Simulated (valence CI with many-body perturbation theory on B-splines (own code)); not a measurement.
# Fm¹⁸⁺: E2, M1 decay

Computed by configuration interaction combined with many-body perturbation theory (CI+MBPT): four valence electrons over a frozen Dirac-Fock core [Xe] 4f14 5d10, a basis of 7 s, 7 p, 7 d, 7 f, 4 g, 2 h functions for each j, with the one-electron correlation potential Σ1, the two-electron term Σ2, the three-electron term Σ3, Breit, model QED; selected CI, second order for the rest, scaled by the run's own slope (own B-spline code, finite nucleus).

No measured spectrum was set against this ion. As an estimate, terms of the open shell hold to a few per cent of their energy, and close levels can change places; configurations with another count of f electrons can be misplaced by thousands of cm⁻¹.

Lines 51 to 100 of 111 in falling wavelength, among levels below 474690 cm⁻¹, chosen from the decays that carry over 1 % of a level's rate. Wavelengths and rates use the calculated energies, so an error of 2000 cm⁻¹ moves a line at 1794 Å by 3.6 % and its rate by three times that or more. Electric multipoles are in the length gauge, E1 and E2 with the static RPA response of the core. Weak lines are less certain than strong ones. Lines between different terms over intervals too small for the method are left out, as are lines whose strength nearly cancels.

Levels are named by their leading jj configuration (3d3/2^4 stands for four electrons in 3d with j = 3/2), which in mixed levels can hold well under half, so a name can repeat and another be missing.

```tsv
λ vac (Å)	Upper	Lower	Type	A (s⁻¹)	Branch %
1794	(5f5/2 6s^2 6p1/2) J=2	(5f5/2^2 6s^2) J=2	E2	4.68e+00	6.5
1792	(5f5/2 6s^2 6p1/2) J=3	(5f5/2^2 6s^2) J=4	E2	1.11e+01	51.9
1792	(5f5/2 6s^2 6p1/2) J=3	(5f5/2^2 6s^2) J=4	M1	1.80e+00	8.4
1769	(5f7/2 6s^2 6p1/2) J=3	(5f5/2 5f7/2 6s^2) J=3	E2	4.20e+00	2.6
1752	(5f7/2 6s^2 6p1/2) J=3	(5f5/2 5f7/2 6s^2) J=4	E2	4.78e+00	3.0
1624	(5f7/2 6s^2 6p1/2) J=4	(5f5/2 5f7/2 6s^2) J=3	M1	1.17e+01	2.0
1609	(5f7/2 6s^2 6p1/2) J=4	(5f5/2 5f7/2 6s^2) J=4	M1	9.54e+00	1.7
1597	(5f7/2 6s^2 6p1/2) J=3	(5f5/2 5f7/2 6s^2) J=5	E2	6.72e+00	4.2
1574	(6s^2 6p1/2^2) J=0	(5f7/2^2 6s^2) J=2	E2	2.90e+01	11.0
1532	(5f5/2 6s^2 6p1/2) J=2	(5f5/2^2 6s^2) J=4	E2	1.68e+01	23.1
1508	(5f7/2^2 6s^2) J=2	(5f5/2^2 6s^2) J=2	M1	6.18e+00	1.5
1477	(5f7/2 6s^2 6p1/2) J=4	(5f5/2 5f7/2 6s^2) J=5	E2	1.52e+01	2.6
1477	(5f7/2 6s^2 6p1/2) J=4	(5f5/2 5f7/2 6s^2) J=5	M1	5.97e+00	1.0
1349	(6s^2 6p1/2^2) J=0	(5f5/2 6s^2 6p1/2) J=2	E2	1.06e+02	40.1
1319	(5f7/2^2 6s^2) J=2	(5f5/2^2 6s^2) J=4	E2	8.21e+00	2.0
1305	(5f7/2 6s^2 6p1/2) J=3	(5f5/2^2 6s^2) J=2	M1	8.34e+00	5.2
1166	(6s^2 6p1/2^2) J=0	(5f5/2 5f7/2 6s^2) J=1	M1	1.25e+02	47.3
770.1	(6s^2 6p1/2^2) J=0	(5f5/2^2 6s^2) J=2	E2	3.27e+00	1.2
414.0	(6s^2 6p1/2 6p3/2) J=1	(6s^2 6p1/2^2) J=0	M1	1.40e+05	7.9
409.4	(5f5/2 6s^2 6p3/2) J=2	(5f7/2^2 6s^2) J=2	M1	1.78e+04	1.2
404.9	(5f5/2 6s^2 6p3/2) J=3	(5f5/2 6s^2 6p1/2) J=2	M1	4.73e+04	3.6
397.4	(5f7/2 6s^2 6p3/2) J=3	(5f7/2 6s^2 6p1/2) J=4	M1	3.34e+04	2.5
397.4	(5f7/2 6s^2 6p3/2) J=3	(5f7/2 6s^2 6p1/2) J=4	E2	2.72e+04	2.0
396.1	(5f5/2 6s^2 6p3/2) J=1	(5f7/2^2 6s^2) J=2	M1	2.32e+04	1.3
394.0	(5f7/2 6s^2 6p3/2) J=5	(5f7/2 6s^2 6p1/2) J=4	M1	1.38e+05	9.1
393.4	(5f7/2 6s^2 6p3/2) J=4	(5f7/2 6s^2 6p1/2) J=4	M1	7.01e+04	4.6
393.4	(5f7/2 6s^2 6p3/2) J=4	(5f7/2 6s^2 6p1/2) J=4	E2	2.29e+04	1.5
392.4	(5f5/2 6s^2 6p3/2) J=2	(5f5/2 6s^2 6p1/2) J=2	M1	8.48e+04	5.7
389.9	(5f5/2 6s^2 6p3/2) J=3	(5f5/2 6s^2 6p1/2) J=3	M1	7.90e+04	6.0
389.9	(5f5/2 6s^2 6p3/2) J=3	(5f5/2 6s^2 6p1/2) J=3	E2	2.62e+04	2.0
389.6	(5f7/2 6s^2 6p3/2) J=3	(5f7/2 6s^2 6p1/2) J=3	M1	1.06e+05	7.9
388.9	(6s^2 6p1/2 6p3/2) J=2	(6s^2 6p1/2^2) J=0	E2	2.98e+04	1.3
387.0	(5f5/2 6s^2 6p3/2) J=4	(5f5/2 6s^2 6p1/2) J=2	E2	2.27e+04	1.5
386.3	(5f7/2 6s^2 6p3/2) J=5	(5f7/2 6s^2 6p1/2) J=3	E2	3.20e+04	2.1
385.7	(5f7/2 6s^2 6p3/2) J=4	(5f7/2 6s^2 6p1/2) J=3	M1	5.34e+04	3.5
385.7	(5f7/2 6s^2 6p3/2) J=4	(5f7/2 6s^2 6p1/2) J=3	E2	1.80e+04	1.2
380.2	(5f5/2 6s^2 6p3/2) J=1	(5f5/2 6s^2 6p1/2) J=2	M1	1.13e+05	6.3
378.3	(5f5/2 6s^2 6p3/2) J=2	(5f5/2 6s^2 6p1/2) J=3	E2	4.91e+04	3.3
378.3	(5f5/2 6s^2 6p3/2) J=2	(5f5/2 6s^2 6p1/2) J=3	M1	3.25e+04	2.2
376.4	(5f7/2 6s^2 6p3/2) J=2	(5f7/2 6s^2 6p1/2) J=4	E2	2.72e+04	1.8
373.3	(5f5/2 6s^2 6p3/2) J=4	(5f5/2 6s^2 6p1/2) J=3	M1	1.32e+05	8.8
373.3	(5f5/2 6s^2 6p3/2) J=4	(5f5/2 6s^2 6p1/2) J=3	E2	1.67e+04	1.1
369.3	(5f7/2 6s^2 6p3/2) J=2	(5f7/2 6s^2 6p1/2) J=3	M1	1.38e+05	9.2
366.9	(5f5/2 6s^2 6p3/2) J=1	(5f5/2 6s^2 6p1/2) J=3	E2	5.31e+04	3.0
364.0	(5f5/2 6s^2 6p3/2) J=1	(5f5/2 5f7/2 6s^2) J=1	E2	1.86e+04	1.0
363.6	(6s^2 6p1/2 6p3/2) J=1	(5f7/2^2 6s^2) J=0	M1	3.42e+04	1.9
355.8	(5f7/2 6s^2 6p3/2) J=2	(5f7/2^2 6s^2) J=2	E2	1.93e+04	1.3
353.1	(5f5/2 6s^2 6p3/2) J=3	(5f5/2 5f7/2 6s^2) J=4	E2	2.08e+04	1.6
352.7	(5f5/2 6s^2 6p3/2) J=4	(5f5/2 5f7/2 6s^2) J=6	E2	3.32e+04	2.2
351.4	(5f7/2 6s^2 6p3/2) J=4	(5f7/2^2 6s^2) J=6	E2	6.09e+04	4.0
```

Cost: the calculation behind this took 7.6 min on one thread of Intel Xeon at 2.3 GHz. The host was shared, so the time is rough.
